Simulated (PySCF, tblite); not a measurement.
Isomers of C5H8ClFO. Computed values, GFN2-xTB/tblite, gas phase, harmonic and unscaled. The method is semi-empirical: single wavenumbers can be off by several per cent or more. One conformer each.

Electronic energies: PBE0/pcSseg-1 single points on the GFN2-xTB geometries (PySCF, gas phase).

```json
{"SMILES": "CCC[C@@H](F)C(=O)Cl", "electronic energy, lowest = 0 (kJ/mol)": "16.8"}
{"SMILES": "CC[C@](C)(F)C(=O)Cl", "electronic energy, lowest = 0 (kJ/mol)": "0.0"}
{"SMILES": "CC(C)[C@@H](F)C(=O)Cl", "electronic energy, lowest = 0 (kJ/mol)": "12.4"}
{"SMILES": "CC(C)(CF)C(=O)Cl", "electronic energy, lowest = 0 (kJ/mol)": "4.9"}
{"SMILES": "F[C@@H]1CCOC[C@@H]1Cl", "electronic energy, lowest = 0 (kJ/mol)": "38.6"}
{"SMILES": "CC[C@@H](CF)C(=O)Cl", "electronic energy, lowest = 0 (kJ/mol)": "16.5"}
{"SMILES": "FCO[C@@H]1CC[C@@H]1Cl", "electronic energy, lowest = 0 (kJ/mol)": "119.4"}
```

Task: How do GFN2-xTB zero-point energies change the relative energies?

Result: 
| SMILES | ZPE (kJ/mol) | of it from modes above 1550 cm⁻¹ | electronic (kJ/mol) | with ZPE, lowest = 0 (kJ/mol) | lowest mode (cm⁻¹) | rings |
| --- | --- | --- | --- | --- | --- | --- |
| CC[C@](C)(F)C(=O)Cl | 319.8 | 156.4 | 0.0 | 0.0 | 52 | 0 |
| CC(C)(CF)C(=O)Cl | 320.7 | 155.8 | 4.9 | 5.8 | 41 | 0 |
| CC(C)[C@@H](F)C(=O)Cl | 321.0 | 155.1 | 12.4 | 13.6 | 34 | 0 |
| CC[C@@H](CF)C(=O)Cl | 322.3 | 154.4 | 16.5 | 19.0 | 35 | 0 |
| CCC[C@@H](F)C(=O)Cl | 321.9 | 154.3 | 16.8 | 18.9 | 30 | 0 |
| F[C@@H]1CCOC[C@@H]1Cl | 328.7 | 141.5 | 38.6 | 47.5 | 108 | 1 |
| FCO[C@@H]1CC[C@@H]1Cl | 324.8 | 142.6 | 119.4 | 124.4 | 49 | 1 |

The zero-point energies span 8.9 kJ/mol, from `CC[C@](C)(F)C(=O)Cl` to `F[C@@H]1CCOC[C@@H]1Cl`. The lowest isomer stays, but the order above it changes.

Task: And how do the electronic energies of GFN2-xTB itself compare?

Result: `CC[C@](C)(F)C(=O)Cl` 17.7; `CC(C)(CF)C(=O)Cl` 6.8; `CC(C)[C@@H](F)C(=O)Cl` 26.6; `CC[C@@H](CF)C(=O)Cl` 17.0; `CCC[C@@H](F)C(=O)Cl` 32.9; `F[C@@H]1CCOC[C@@H]1Cl` 0.0; `FCO[C@@H]1CC[C@@H]1Cl` 55.6 kJ/mol, lowest = 0. Against the energies above, taken from the same isomer `CC[C@](C)(F)C(=O)Cl`, the largest difference is 81.5 kJ/mol.

Task: What do entropy and thermal enthalpy add at 298.15 K and 1 bar (rigid rotor, harmonic oscillator, one conformer each)?

Result: 
```json
{"SMILES": "CC[C@](C)(F)C(=O)Cl", "point group": "C1", "symmetry number": "1", "S (J/(mol K))": "400.7", "H − H(0) (kJ/mol)": "27.59", "ZPE + H − H(0) − TS (kJ/mol)": "227.9"}
{"SMILES": "CC(C)(CF)C(=O)Cl", "point group": "Cs", "symmetry number": "1", "S (J/(mol K))": "400.9", "H − H(0) (kJ/mol)": "27.38", "ZPE + H − H(0) − TS (kJ/mol)": "228.5"}
{"SMILES": "CC(C)[C@@H](F)C(=O)Cl", "point group": "C1", "symmetry number": "1", "S (J/(mol K))": "403.3", "H − H(0) (kJ/mol)": "27.12", "ZPE + H − H(0) − TS (kJ/mol)": "227.9"}
{"SMILES": "CC[C@@H](CF)C(=O)Cl", "point group": "C1", "symmetry number": "1", "S (J/(mol K))": "407.9", "H − H(0) (kJ/mol)": "27.16", "ZPE + H − H(0) − TS (kJ/mol)": "227.8"}
{"SMILES": "CCC[C@@H](F)C(=O)Cl", "point group": "C1", "symmetry number": "1", "S (J/(mol K))": "407.8", "H − H(0) (kJ/mol)": "26.99", "ZPE + H − H(0) − TS (kJ/mol)": "227.3"}
{"SMILES": "F[C@@H]1CCOC[C@@H]1Cl", "point group": "C1", "symmetry number": "1", "S (J/(mol K))": "358.6", "H − H(0) (kJ/mol)": "22.05", "ZPE + H − H(0) − TS (kJ/mol)": "243.9"}
{"SMILES": "FCO[C@@H]1CC[C@@H]1Cl", "point group": "C1", "symmetry number": "1", "S (J/(mol K))": "385.4", "H − H(0) (kJ/mol)": "24.13", "ZPE + H − H(0) − TS (kJ/mol)": "234.0"}
```

Wall-clock times with 16 atoms in the input, where recorded: PBE0/pcSseg-1 NMR shielding in PySCF (7 runs), 27 s to 2.5 min each. They ran on one thread of various AMD EPYC, Arm Neoverse and Intel Xeon processors (where recorded). The times give a sense of scale. Some hosts were shared with other jobs.
